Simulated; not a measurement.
**Nudged elastic band run: C4H6BCl**

input.yaml

```yaml
crystal:
  periodic: [false, false, false]
  atoms:
    - { symbol: C, position_ang: [-2.674562, 0.11475, 0.234766] }
    - { symbol: C, position_ang: [-1.457086, 0.060931, 0.10051] }
    - { symbol: B, position_ang: [0.04775, -0.018287, -0.082757] }
    - { symbol: C, position_ang: [0.798352, -1.409094, -0.100917] }
    - { symbol: C, position_ang: [0.86087, 1.331722, -0.281847] }
    - { symbol: Cl, position_ang: [1.140512, 1.487322, 1.573086] }
    - { symbol: H, position_ang: [-3.755877, 0.162386, 0.353191] }
    - { symbol: H, position_ang: [0.359352, -2.14078, 0.601459] }
    - { symbol: H, position_ang: [1.879912, -1.316785, 0.104561] }
    - { symbol: H, position_ang: [0.694663, -1.847033, -1.117249] }
    - { symbol: H, position_ang: [0.318373, 2.245061, -0.600343] }
    - { symbol: H, position_ang: [1.864741, 1.274706, -0.750559] }
basis:
  gaussian: { orbitals: STO-3G }
hamiltonian:
  xc: pbe
  dispersion: d4
neb:
  order_check: false
  images: 7
  f_tol: 0.03
  max_iterations: 60
  final_atoms:
    - { symbol: C, position_ang: [-2.65148581, 0.11383394, 0.42325595] }
    - { symbol: C, position_ang: [-1.44659538, 0.05989334, 0.20312241] }
    - { symbol: B, position_ang: [0.0411921, -0.02247527, -0.08626914] }
    - { symbol: C, position_ang: [0.80075255, -1.40853855, -0.07886283] }
    - { symbol: C, position_ang: [0.82589226, 1.31824675, -0.41909737] }
    - { symbol: Cl, position_ang: [1.24482624, 1.57818842, 1.39730568] }
    - { symbol: H, position_ang: [-3.7217856, 0.1623597, 0.61733118] }
    - { symbol: H, position_ang: [0.61469149, -1.9135399, -1.05112824] }
    - { symbol: H, position_ang: [0.42968331, -2.09354641, 0.70507224] }
    - { symbol: H, position_ang: [1.89484924, -1.29934103, 0.0274904] }
    - { symbol: H, position_ang: [0.25339094, 2.21050024, -0.74481537] }
    - { symbol: H, position_ang: [1.79158865, 1.23931778, -0.9595039] }
  initial_path:
    images:
      - { positions_ang: [[-2.674562, 0.11475, 0.234766], [-1.457086, 0.060931, 0.10051], [0.04775, -0.018287, -0.082757], [0.798352, -1.409094, -0.100917], [0.86087, 1.331722, -0.281847], [1.140512, 1.487322, 1.573086], [-3.755877, 0.162386, 0.353191], [0.359352, -2.14078, 0.601459], [1.879912, -1.316785, 0.104561], [0.694663, -1.847033, -1.117249], [0.318373, 2.245061, -0.600343], [1.864741, 1.274706, -0.750559]] }
      - { positions_ang: [[-2.65320102, 0.0995342, 0.315667], [-1.45909354, 0.05384697, 0.14869304], [0.03751295, -0.02435565, -0.07223386], [0.80273013, -1.41921175, -0.12650291], [0.86599483, 1.32020005, -0.27321097], [1.0819434, 1.67650556, 1.50040853], [-3.72804798, 0.1606851, 0.45770544], [0.34837501, -2.10249459, 0.18594519], [1.58208722, -1.50173102, 0.2523867], [0.97390335, -1.69798582, -0.96316011], [0.34069165, 2.15997189, -0.70313405], [1.884104, 1.21993406, -0.68866299]] }
      - { positions_ang: [[-2.63184004, 0.08431841, 0.396568], [-1.46110108, 0.04676293, 0.19687608], [0.02727589, -0.03042429, -0.06171072], [0.80710825, -1.42932951, -0.15208881], [0.87111965, 1.30867811, -0.26457495], [1.02337479, 1.86568911, 1.42773105], [-3.70021895, 0.1589842, 0.56221988], [0.33739802, -2.06420919, -0.22956863], [1.28426244, -1.68667703, 0.40021239], [1.25314371, -1.54893864, -0.80907121], [0.36301031, 2.07488278, -0.80592511], [1.903467, 1.16516212, -0.62676697]] }
      - { positions_ang: [[-2.61047905, 0.06910261, 0.47746899], [-1.46310861, 0.0396789, 0.24505912], [0.01703884, -0.03649294, -0.05118758], [0.81148638, -1.43944726, -0.17767472], [0.87624448, 1.29715616, -0.25593892], [0.96480619, 2.05487267, 1.35505358], [-3.67238993, 0.1572833, 0.66673432], [0.32642103, -2.02592378, -0.64508244], [0.98643766, -1.87162305, 0.54803809], [1.53238406, -1.39989146, -0.65498232], [0.38532896, 1.98979366, -0.90871616], [1.92283, 1.11039018, -0.56487096]] }
      - { positions_ang: [[-2.58911807, 0.05388681, 0.55836999], [-1.46511615, 0.03259486, 0.29324216], [0.00680179, -0.04256158, -0.04066444], [0.81586451, -1.44956501, -0.20326063], [0.88136931, 1.28563421, -0.24730289], [0.90623759, 2.24405623, 1.28237611], [-3.6445609, 0.1555824, 0.77124876], [0.31544404, -1.98763838, -1.06059626], [0.68861288, -2.05656906, 0.69586379], [1.81162441, -1.25084427, -0.50089342], [0.40764761, 1.90470455, -1.01150721], [1.942193, 1.05561824, -0.50297494]] }
      - { positions_ang: [[-2.60471001, 0.06887359, 0.52459148], [-1.46048596, 0.03941948, 0.27071222], [0.01539936, -0.03754, -0.05206562], [0.81208652, -1.4393084, -0.17216118], [0.86750005, 1.29378735, -0.29025151], [0.99088475, 2.07758928, 1.3111085], [-3.66386708, 0.15727673, 0.73276936], [0.3902559, -1.96911376, -1.05822925], [0.62388049, -2.0658134, 0.6981659], [1.83243062, -1.26296846, -0.36879747], [0.36908344, 1.98115347, -0.94483425], [1.90454191, 1.10154312, -0.61710718]] }
      - { positions_ang: [[-2.62030194, 0.08386037, 0.49081297], [-1.45585577, 0.0462441, 0.24818228], [0.02399694, -0.03251843, -0.06346679], [0.80830853, -1.42905178, -0.14106173], [0.85363079, 1.30194048, -0.33320013], [1.07553191, 1.91112233, 1.33984089], [-3.68317325, 0.15897105, 0.69428997], [0.46506776, -1.95058914, -1.05586225], [0.5591481, -2.07505774, 0.70046801], [1.85323683, -1.27509265, -0.23670151], [0.33051928, 2.05760239, -0.87816129], [1.86689083, 1.14746801, -0.73123942]] }
      - { positions_ang: [[-2.63589388, 0.09884715, 0.45703446], [-1.45122557, 0.05306872, 0.22565235], [0.03259452, -0.02749685, -0.07486796], [0.80453054, -1.41879517, -0.10996228], [0.83976152, 1.31009361, -0.37614875], [1.16017908, 1.74465538, 1.36857328], [-3.70247943, 0.16066537, 0.65581057], [0.53987962, -1.93206452, -1.05349524], [0.4944157, -2.08430207, 0.70277012], [1.87404303, -1.28721684, -0.10460555], [0.29195511, 2.13405132, -0.81148833], [1.82923974, 1.19339289, -0.84537166]] }
      - { positions_ang: [[-2.65148581, 0.11383394, 0.42325595], [-1.44659538, 0.05989334, 0.20312241], [0.0411921, -0.02247527, -0.08626914], [0.80075255, -1.40853855, -0.07886283], [0.82589226, 1.31824675, -0.41909737], [1.24482624, 1.57818842, 1.39730568], [-3.7217856, 0.1623597, 0.61733118], [0.61469149, -1.9135399, -1.05112824], [0.42968331, -2.09354641, 0.70507224], [1.89484924, -1.29934103, 0.0274904], [0.25339094, 2.21050024, -0.74481537], [1.79158865, 1.23931778, -0.9595039]] }
```

Run as:

```bash
$ dft run input.yaml --threads 1 --pin off --max-ram 2048MiB --backend cpu --events-out ev --progress --plain --runs-dir out
```

Output, in part (warnings, iteration lines, the closing report on the highest movable image, with atoms numbered from 0):

```
NEB end point (image 0): max|allowed force component| = 1.149e-2 eV/Å (the criterion of neb.relax_end_points is 1.000e-2)
NEB end point (image 8): max|allowed force component| = 1.183e-2 eV/Å (the criterion of neb.relax_end_points is 1.000e-2)
NEB iter   1: max|band force component| = 3.478e1 eV/Å  barrier→ = 11.4638 eV  barrier← = 11.4638 eV  Δτ_max = 0.2000 Å  (207 SCF iters)
NEB iter   2: max|band force component| = 6.944e0 eV/Å  barrier→ = 1.7848 eV  barrier← = 1.7848 eV  Δτ_max = 0.1985 Å  (183 SCF iters)
NEB iter   3: max|band force component| = 3.285e0 eV/Å  barrier→ = 0.5782 eV  barrier← = 0.5783 eV  Δτ_max = 0.1998 Å  (176 SCF iters)
NEB iter   4: max|band force component| = 8.554e-1 eV/Å  barrier→ = 0.0902 eV  barrier← = 0.0902 eV  Δτ_max = 0.2000 Å  (178 SCF iters)
NEB iter   5: max|band force component| = 4.926e-1 eV/Å  barrier→ = 0.0512 eV  barrier← = 0.0513 eV  CI = image 4  Δτ_max = 0.1400 Å  (177 SCF iters)
NEB iter   6: max|band force component| = 2.408e-1 eV/Å  barrier→ = 0.0412 eV  barrier← = 0.0413 eV  CI = image 4  Δτ_max = 0.1294 Å  (184 SCF iters)
NEB iter   7: max|band force component| = 1.823e-1 eV/Å  barrier→ = 0.0291 eV  barrier← = 0.0291 eV  CI = image 4  Δτ_max = 0.2000 Å  (185 SCF iters)
NEB iter   8: max|band force component| = 1.226e-1 eV/Å  barrier→ = 0.0233 eV  barrier← = 0.0233 eV  CI = image 4  Δτ_max = 0.0780 Å  (180 SCF iters)
NEB iter   9: max|band force component| = 4.716e-2 eV/Å  barrier→ = 0.0213 eV  barrier← = 0.0213 eV  CI = image 4  Δτ_max = 0.0433 Å  (176 SCF iters)
NEB iter  10: max|band force component| = 3.604e-2 eV/Å  barrier→ = 0.0212 eV  barrier← = 0.0213 eV  CI = image 4  Δτ_max = 0.0180 Å  (172 SCF iters)
NEB iter  11: max|band force component| = 2.137e-2 eV/Å  barrier→ = 0.0211 eV  barrier← = 0.0211 eV  CI = image 4  Δτ_max = 0.0000 Å  (321 SCF iters)
Total energy: -17235.05119527 eV, -633.3764490891 hartree
Atom 0 at    -2.670217     0.098659     0.325018 Å, force     0.008726     0.018046     0.002505 eV/Å
Atom 1 at    -1.457987     0.054961     0.141952 Å, force    -0.010621    -0.021369    -0.013314 eV/Å
Atom 2 at     0.033135    -0.027473    -0.119660 Å, force     0.011866     0.008693     0.015845 eV/Å
Atom 3 at     0.787358    -1.417550    -0.139214 Å, force    -0.005067     0.001469    -0.007581 eV/Å
Atom 4 at     0.843451     1.328192    -0.322720 Å, force    -0.002089     0.008606    -0.004689 eV/Å
Atom 5 at     1.220680     1.573656     1.499805 Å, force     0.001515    -0.002666     0.015088 eV/Å
Atom 6 at    -3.746191     0.144730     0.486955 Å, force    -0.001280    -0.003428     0.003461 eV/Å
Atom 7 at     0.116242    -2.261899    -0.376251 Å, force     0.002412    -0.002104    -0.000043 eV/Å
Atom 8 at     1.205620    -1.614802     0.870360 Å, force    -0.002168    -0.001374     0.002529 eV/Å
Atom 9 at     1.640103    -1.425540    -0.842550 Å, force     0.001520    -0.000594    -0.000168 eV/Å
Atom 10 at     0.282129     2.227405    -0.649383 Å, force    -0.002436    -0.003403    -0.010221 eV/Å
Atom 11 at     1.822678     1.264560    -0.840412 Å, force    -0.002377    -0.001875    -0.003411 eV/Å
Dipole moment:    -0.130665    -0.061796    -0.310906 e Å
```

The run converged. A vibrational analysis at the climbing image gives one clearly imaginary mode, 84i cm⁻¹: a first-order saddle point. Limits of this set-up: minimal basis.

Final band (atoms are numbered from 1 in the order of the input):

```json
{"image": "0", "path coordinate (Å)": "0.00", "energy (eV)": "0.000", "dihedral C2–B3–C4–H9 (°)": "-160"}
{"image": "1", "path coordinate (Å)": "0.48", "energy (eV)": "0.004", "dihedral C2–B3–C4–H9 (°)": "-145"}
{"image": "2", "path coordinate (Å)": "0.95", "energy (eV)": "0.012", "dihedral C2–B3–C4–H9 (°)": "-128"}
{"image": "3", "path coordinate (Å)": "1.43", "energy (eV)": "0.019", "dihedral C2–B3–C4–H9 (°)": "-111"}
{"image": "4", "path coordinate (Å)": "1.90", "energy (eV)": "0.021", "dihedral C2–B3–C4–H9 (°)": "-94"}
{"image": "5", "path coordinate (Å)": "2.32", "energy (eV)": "0.017", "dihedral C2–B3–C4–H9 (°)": "-79"}
{"image": "6", "path coordinate (Å)": "2.73", "energy (eV)": "0.010", "dihedral C2–B3–C4–H9 (°)": "-65"}
{"image": "7", "path coordinate (Å)": "3.15", "energy (eV)": "0.003", "dihedral C2–B3–C4–H9 (°)": "-51"}
{"image": "8", "path coordinate (Å)": "3.56", "energy (eV)": "0.000", "dihedral C2–B3–C4–H9 (°)": "-37"}
```

Time of the run: 3.1 min on 1 thread of Arm Neoverse V2, with other jobs on the host, peak memory 0.094 GiB.
